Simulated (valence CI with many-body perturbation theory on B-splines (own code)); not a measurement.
# Energy levels of Fm XCVI

Calculated by valence CI with perturbative core correlation (CI+MBPT): three valence electrons over a frozen Dirac-Fock core [He], a basis of 11 s, 11 p, 10 d, 8 f, 5 g, 2 h functions for each j, with the one-electron correlation potential Σ1, the two-electron term Σ2, the three-electron term Σ3, Breit, model QED; selected CI, second order for the rest, scaled by the run's own slope (own B-spline code, finite nucleus).

No measured spectrum was set against this ion. As an estimate, large intervals hold to a few tenths of a per cent, small ones and those within an open d or f shell to about a per cent.

Levels 181 to 195 of 195, with energies above the lowest level, (2s^2 2p1/2) J=1/2. "Leading %" is the weight of the configuration and term that name the level; weights of strongly mixed levels are sums over their largest components and can fall short. In the jj column 3d3/2^4 stands for four electrons in 3d with j = 3/2. Lifetimes count E1, E2, E3, M1 and M2 decay at the calculated energies, and are blank where another channel may lead or the interval is too uncertain; long ones can be off by a factor of two.

| No. | Configuration | Term | J | E (Ry) | Leading % | g | Lifetime | Leading jj |
| --- | --- | --- | --- | --- | --- | --- | --- | --- |
| 181 | 2s 2p 5f | 2F | 7/2 | 2526.4 | 31 | 1.134 | 1.56 fs | 2s 2p1/2 5f7/2 (100 %) |
| 182 | 2s 2p 5g | 2H° | 9/2 | 2526.4 | 42 | 0.958 | 2.63 fs | 2s 2p1/2 5g7/2 (100 %) |
| 183 | 2s 2p 5g | 4H° | 7/2 | 2526.4 | 32 | 0.901 | 2.63 fs | 2s 2p1/2 5g7/2 (100 %) |
| 184 | 2s 2p 5g | 2F° | 5/2 | 2526.4 | 43 | 0.776 | 2.62 fs | 2s 2p1/2 5g7/2 (100 %) |
| 185 | 2s 2p 5f | 2D | 5/2 | 2526.4 | 42 | 1.103 | 1.56 fs | 2s 2p1/2 5f7/2 (100 %) |
| 186 | 2s 2p 5g | 2H° | 11/2 | 2528.2 | 43 | 1.126 | 2.71 fs | 2s 2p1/2 5g9/2 (100 %) |
| 187 | 2s 2p 5g | 4F° | 9/2 | 2528.2 | 32 | 1.107 | 2.70 fs | 2s 2p1/2 5g9/2 (100 %) |
| 188 | 2s 2p 5g | 2F° | 7/2 | 2528.2 | 42 | 1.071 | 2.70 fs | 2s 2p1/2 5g9/2 (100 %) |
| 189 | 2p2 5p | 2P° | 3/2 | 2550.0 | 37 | 1.323 | 2.03 fs | 2p1/2^2 5p3/2 (99 %) |
| 190 | 2p2 5d | 2D | 3/2 | 2550.7 | 44 | 0.788 | 1.87 fs | 2p1/2^2 5d3/2 (99 %) |
| 191 | 2p2 5d | 2D | 5/2 | 2557.8 | 38 | 1.190 | 785 as | 2p1/2^2 5d5/2 (99 %) |
| 192 | 2p2 5f | 2F° | 5/2 | 2558.1 | 43 | 0.846 | 1.52 fs | 2p1/2^2 5f5/2 (99 %) |
| 193 | 2p2 5f | 2F° | 7/2 | 2561.3 | 39 | 1.133 | 1.57 fs | 2p1/2^2 5f7/2 (99 %) |
| 194 | 2p2 5g | 2G | 7/2 | 2561.3 | 42 | 0.879 | 2.63 fs | 2p1/2^2 5g7/2 (99 %) |
| 195 | 2p2 5g | 2G | 9/2 | 2563.2 | 39 | 1.101 | 2.70 fs | 2p1/2^2 5g9/2 (99 %) |

Cost: the run behind this took 73 s (wall time) on one thread of Arm Neoverse V2. The host was shared with other jobs.
